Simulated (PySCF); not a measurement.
GaMe2(k2-BH4), C2H10BGa.
Z-matrix (Å and degrees, PBE0-D3(BJ)/def2-SVP geometry), rows numbered from 1:
```
Ga
C   1  1.9561
H   2  1.1008  1  110.95
H   2  1.0991  1  111.01  3  -121.11
H   2  1.1015  1  110.15  3   118.83
C   1  1.9563  2  131.33  3   -53.36
H   6  1.0991  1  111.00  2   174.42
H   6  1.1009  1  110.80  2    53.41
H   6  1.1014  1  110.22  2   -65.41
B   1  2.2129  2  114.43  3   127.41
H  10  1.2102  1  120.14  2    -0.27
H  10  1.2102  1  119.50  2   179.74
H  10  1.2886  1   54.66  2   -89.96
H  10  1.2886  1   54.62 13   179.40
```

Level of theory: TDDFT CAM-B3LYP/def2-SVPD, vertical, gas phase, core orbitals frozen in the response in PySCF 2.14.0, density-fitted response routines. The CAM-B3LYP/def2-SVPD calculation is non-relativistic and has no spin–orbit coupling, an omission that weighs most on gallium.

Frontier orbitals with the atoms that hold most of them (Löwdin shares over 4%, at most four atoms; ? is withheld):

```csv
orbital,ε (eV),atoms
HOMO-3,-11.54,"B10 32%, H14 20%, H13 20%, Ga1 13%"
HOMO-2,-10.71,"B10 40%, H12 20%, H11 19%"
HOMO-1,-10.23,"B10 25%, Ga1 14%, C2 12%, C6 12%"
HOMO,-9.52,?
LUMO,?,?
LUMO+1,0.42,"Ga1 39%, B10 16%, H14 9%, C2 9%"
LUMO+2,1.58,"B10 49%, Ga1 13%, H11 5%, H12 5%"
```

Problem. Give the leading atoms of the HOMO.

Solution. C6 (bonded to Ga and 3 H) 26%; C2 (bonded to Ga and 3 H) 26%; Ga1 (bonded to B, 2 C and 2 H) 18%; B10 (bonded to Ga and 4 H) 6%. By element: carbon 51%, gallium 18%, boron 6%.

Problem. Give the leading atoms of the LUMO.

Solution. Ga1 (bonded to B, 2 C and 2 H) 56%; B10 (bonded to Ga and 4 H) 6%; C2 (bonded to Ga and 3 H) 6%; C6 (bonded to Ga and 3 H) 6%. By element: gallium 56%, carbon 12%, boron 6%.

Problem. What is the LUMO energy, and the HOMO–LUMO gap?

Solution. ε(LUMO) = 0.34 eV; the gap is 9.86 eV (0.3625 hartree).

Problem. How does S1 compare with the orbital gap of 9.86 eV?

Solution. S1 is at 6.34 eV (f = 0.0001), 3.53 eV below the gap, made of HOMO→LUMO+1 (92%). Its leading pair isn't HOMO and LUMO; the energies of that pair differ by 9.94 eV. 

Problem. Give energy, strength and leading configuration of S1, S2, S3, S4 and S5, and follow the Löwdin shares of the leading atoms from the occupied to the empty orbital.

Solution. 
- S1 (6.34 eV, f 0.0001), HOMO→LUMO+1 (92%): C6 26% → at most 9%, C2 26% → 9%, Ga1 18% → 39%, B10 6% → 16%
- S2 (7.07 eV, f 0.0003), HOMO-1→LUMO+1 (92%): B10 25% → 16%, Ga1 14% → 39%
- S3 (7.11 eV, f 0.143), HOMO→LUMO (89%): C6 26% → 6%, C2 26% → 6%, Ga1 18% → 56%, B10 6% → 6%
- S4 (7.69 eV, f 0.0000), HOMO-2→LUMO+1 (90%): B10 40% → 16%, H12 20% → at most 9%, Ga1 at most 4% → 39%
- S5 (7.87 eV, f 0.083), HOMO-1→LUMO (81%): B10 25% → 6%, Ga1 14% → 56%

Orbitals of the list HOMO-3 to LUMO+2 that lie within 0.01 eV of each other are written together with a slash and their weights summed (≥ marks a lower bound); for degenerate orbitals outside that list single weights are arbitrary.

Löwdin shares depend on the basis, the more so with diffuse functions.

The TDDFT CAM-B3LYP/def2-SVPD run behind this (14 atoms in its input) took 90 s on one thread of Intel Xeon at 2.5 GHz, with a peak memory of 0.87 GiB. The host was shared with other jobs, which can slow a run.
